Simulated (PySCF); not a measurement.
Molecule: SMILES C=[CH][AlH2-][O+](C)C, C4H11AlO.

Bonds (- single, = double, # triple, : aromatic): C1=C2, C2-Al3, Al3-O4, O4-C5, O4-C6. C1 carries H7, H8; C2 carries H9; Al3 carries H10, H11; C5 carries H12, H13, H14; C6 carries H15, H16, H17. Formal charges: Al3 -1, O4 +1. H8 is cis to Al3; H7 is trans to Al3.

Frames of a GFN2-xTB Langevin trajectory at 300 K; GIAO PBE0/pcSseg-1 shieldings in PySCF 2.14.0 with density-fitted response routines, gas phase, non-relativistic; equivalent atoms averaged within each frame.

Chemical shifts δ = σref − σ; $^{13}$C (σref 186.93), $^{1}$H (σref 31.72) against TMS; AlH4- for $^{27}$Al (σref 489.97); H2O for $^{17}$O (σref 336.08), all at this level. The references are static minima.

How do the shifts (ppm) fluctuate along the trajectory?

Answers


```csv
time (fs),C2,C1,C5/C6,Al3,O4,H9,H7,H8,H10/H11,H12/H13/H14/H15/H16/H17
optimised geometry,157.5,150.4,61.7,82.0,-6.9,7.09,6.87,6.44,4.27,3.75
250,166.5,149.5,58.9,69.4,-23.5,7.31,6.59,5.68,4.25,3.79
425,170.4,142.4,62.1,77.2,-11.1,7.63,6.48,5.53,4.27,3.64
625,164.5,148.1,69.2,71.2,-7.2,7.69,6.93,6.78,4.37,4.14
800,159.1,146.4,62.2,87.8,-10.1,6.83,6.87,6.63,4.45,3.96
1000,152.0,163.4,66.1,80.9,8.0,6.66,8.54,6.73,4.17,4.45
mean of frames,162.5,150.0,63.7,77.3,-8.8,7.22,7.08,6.27,4.30,4.00
standard deviation,7.2,8.0,4.0,7.4,11.2,0.47,0.84,0.61,0.11,0.32
```

5 frames give an uncertainty of the mean of about the standard deviation over 2.2 at best, since frames this close in time may not be independent; classical motion lacks zero-point vibration, and the reference would need the same averaging.

Run times: 6 timed runs behind this (PBE0/pcSseg-1 NMR shielding; inputs of 17 atoms) needed 20 to 56 s of wall time each (median 51 s), on one thread of Arm Neoverse V2 or Intel Xeon at 2.5 GHz. The hosts were shared with other jobs, which can slow a run.
